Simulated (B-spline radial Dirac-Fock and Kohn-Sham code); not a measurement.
# How the binding energies of Np⁷⁶⁺ add up

System: neptunium as Np⁷⁶⁺ in the configuration [Ne] 3s2 3p5; nuclear rms radius 5.7436 fm (A = 237).

The computed values come from a radial atomic solver: Dirac-Fock (average of configuration) total-energy differences with a finite nucleus, the Breit interaction including its frequency dependence, and self-energy and vacuum-polarisation corrections. Correlation and solid-state effects are left out. Energies are counted from the vacuum level. Not every subshell is listed.

All terms are in eV, carry their sign (relaxation lowers the binding energy) and add up to the binding energy; ⟨r⟩ is the mean radius of the orbital in the initial state.

```
  subshell  −ε (Koopmans)  relaxation    Gaunt  retardation      QED  binding energy  ⟨r⟩ (bohr)
    K (1s)       126391.9      -39.85  -550.55        52.71  -266.73        125587.4       0.013
   L1 (2s)        29210.6       -8.51   -66.68         4.93   -45.48         29094.9       0.055
L2 (2p1/2)        28447.3      -11.81  -108.05         8.48    -4.17         28331.7       0.045
   M1 (3s)        11546.5       -1.03   -16.78         1.74   -12.22         11518.2       0.136
 M2,3 (3p)        10517.6       -1.09   -20.37         3.99    -2.02         10498.1       0.142
```

For the deepest level, K (1s), the Breit terms make up -0.396 % of the binding energy, QED -0.212 % and orbital relaxation -0.032 %.

Going to the tabulated ground configuration of the next ion removes an electron from M2,3 (3p), computed at 10498.1 eV. NIST lists 10130 ± 110 eV as the ionisation energy of this species (theoretical), -368.11 eV from the computed value. Where a p, d or f shell is open in either ion the computed value averages over both j values and all terms, while the table refers to the lowest levels; that difference holds spin-orbit splitting (largest in heavy or highly charged ions), term energies where several electrons share open shells, and correlation, and it can reach 10 % or more.
